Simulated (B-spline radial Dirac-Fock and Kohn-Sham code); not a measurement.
**Hs⁷⁺: input and output of one calculation**

ΔSCF core binding energies without Breit or QED terms, calculated with an atomic code on a B-spline grid. Keys: rel is the Hamiltonian (dirac, or spin-free x2c and nr, where L3 and M5 stand for the whole 2p and 3d shells), method is hf or an exchange,correlation pair (spin-unpolarised, also for the hole states), nuc the nuclear model, radius_factor scales its radius, rmax is the box in bohr, h the logarithmic mesh step, order the B-spline order, points the quadrature points per cell, c_factor scales the speed of light, and damp, ndamp, maxit and tol steer the iteration. The run stops when the commutator error falls below 10·tol·max(1, Z/10), or the numerical noise floor, and the energy has settled to about 1e-8 Ha; the virial ratio is −V/T.

Input (task.json):

```json
{"items": [{"Z": 108, "q": 7, "cfg": [[1, 0, 2], [2, 0, 2], [2, 1, 6], [3, 0, 2], [3, 1, 6], [3, 2, 10], [4, 0, 2], [4, 1, 6], [4, 2, 10], [4, 3, 14], [5, 0, 2], [5, 1, 6], [5, 2, 10], [5, 3, 14], [6, 0, 2], [6, 1, 6], [6, 2, 1]], "A": 269, "rrms": 5.9666, "do": "settings", "holes": ["K", "L3", "M5"],
  "settings": [{"rel": "dirac", "method": "hf", "nuc": "fermi", "radius_factor": 1.0, "rmax": 45.0, "h": 0.3, "order": 8, "points": 10, "c_factor": 5.0, "maxit": 60, "damp": 0.5, "ndamp": 3, "tol": 1e-08}]}]}
```

Command: `python xray2_run.py task.json out`

Ground-state iterations:

```
iter   energy (Ha)        error
   1   -37635.46182778  5.40e+00
   2   -37664.70737158  1.41e+00
   3   -37687.36808056  3.29e-01
   4   -37688.41596554  1.08e-01
   5   -37688.47877939  3.43e-02
   6   -37688.48886943  1.10e-02
   7   -37688.49015358  1.41e-03
   8   -37688.49016984  2.84e-04
   9   -37688.49017064  8.85e-06
  10   -37688.49017064  4.44e-07
```

The ground state converged in 10 iterations, with total energy -37688.49017 Ha, virial ratio 1.99231 and highest orbital energy -92.33 eV. ΔSCF binding energies: K (1s) 141838.5 eV, L3 (2p3/2) 24795.6 eV, M5 (3d5/2) 5867.3 eV.
